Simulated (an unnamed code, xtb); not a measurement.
# Relative energy of two structures of C2H4GaNaO

We compare X, a singlet given by its coordinates, with Y, a singlet given by its coordinates. Both are isolated molecules in the gas phase, relaxed with PBE0-D3(BJ)/def2-SVP.

X (Å):

```xyz
9

C     0.6957   -0.9407   -0.4198
C    -0.5840   -0.7923   -0.0481
Ga   -2.0617   -0.6143   -1.4038
Na   -4.6880   -0.3058   -2.1178
O    -3.6541   -0.4341   -0.2847
H     0.9851   -0.9706   -1.4795
H     1.5261   -1.0408    0.2932
H    -0.7847   -0.7729    1.0368
H    -3.5322   -0.4527    0.6712
```

Close contacts (Å): C1–C2 1.34, C2–Ga3 2.01, Ga3–Na4 2.74, Ga3–O5 1.95, Na4–O5 2.11, C1–H6 1.10, C1–H7 1.10, C2–H8 1.10, O5–H9 0.96.

Y (Å):

| atom | x (Å) | y (Å) | z (Å) |
| --- | --- | --- | --- |
| C | 0.6189 | -0.9731 | 0.8080 |
| C | -0.5278 | -1.0642 | 1.4968 |
| Ga | 2.4823 | -0.1094 | -1.3747 |
| Na | 0.0046 | 1.0279 | -1.8377 |
| O | 0.7932 | -0.2691 | -0.3121 |
| H | 1.5173 | -1.5077 | 1.1594 |
| H | -1.4356 | -0.5456 | 1.1729 |
| H | -0.5749 | -1.6663 | 2.4053 |
| H | 3.4375 | -1.0587 | -0.4434 |

Close contacts (Å): C1–C2 1.34, C1–O5 1.33, Ga3–Na4 2.77, Ga3–O5 2.00, Na4–O5 2.15, C1–H6 1.10, C2–H7 1.09, C2–H8 1.09, Ga3–H9 1.64.

Runs give these differences E(Y) − E(X): GFN2-xTB −45.6 kJ/mol; HF/STO-3G +25.4 kJ/mol (at GFN2-xTB geometries); r2SCAN-D4/def2-SVP +28.5 kJ/mol (at GFN2-xTB geometries).

Which of the two would you expect CCSD(T)/def2-SVP + ΔMP2/def2-TZVPP electronic energies to favour?

Structure X; the calculation gives E(Y) − E(X) = +48.5 kJ/mol.

The same difference at several levels:

```
                             level              geometry  E(Y) − E(X) (kJ/mol)  departure from the last row (kJ/mol)  job, with rough time for the two
                          GFN2-xTB              GFN2-xTB                   −45.6                                 −94.1                      optimisation
                         HF/STO-3G              GFN2-xTB                   +25.4                                 −23.1                 single point, 1 s
                r2SCAN-D4/def2-SVP              GFN2-xTB                   +28.5                                 −20.0               single point, 2.3 s
              PBE0-D3(BJ)/def2-SVP  PBE0-D3(BJ)/def2-SVP                   +16.9                                 −31.6                optimisation, 43 s
                       HF/def2-SVP  PBE0-D3(BJ)/def2-SVP                   +20.0                                 −28.6           part of the CCSD(T) run
                      MP2/def2-SVP  PBE0-D3(BJ)/def2-SVP                   +35.7                                 −12.9           part of the CCSD(T) run
                  CCSD(T)/def2-SVP  PBE0-D3(BJ)/def2-SVP                   +28.1                                 −20.4                      single point
CCSD(T)/def2-SVP + ΔMP2/def2-TZVPP  PBE0-D3(BJ)/def2-SVP                   +48.5                                                      single point, 21 s
```

GFN2-xTB puts the two in the other order. The largest departure from CCSD(T)/def2-SVP + ΔMP2/def2-TZVPP is that of GFN2-xTB, 94.1 kJ/mol. The last row adds to CCSD(T) the change of the MP2 difference between the two basis sets, here +20.4 kJ/mol, a large step that makes the value less sure.

With harmonic frequencies from PBE0-D3(BJ)/def2-SVP (ideal gas, rigid rotor, one conformer each, 600 K, 1 atm): on the last row, ΔE + ΔZPE = +42.3 kJ/mol. A mode under 50 cm⁻¹ makes harmonic enthalpies and free energies unreliable, so none is given.

The correlated steps freeze 13 core orbitals; the filled d shell of Ga is correlated; the last core shell of Na is correlated, in a basis made for valence electrons. Programs: unnamed code, xtb 6.7.1; the last row on 2 threads of AMD EPYC 9R45 96-Core Processor (Zen 5) on a shared host.
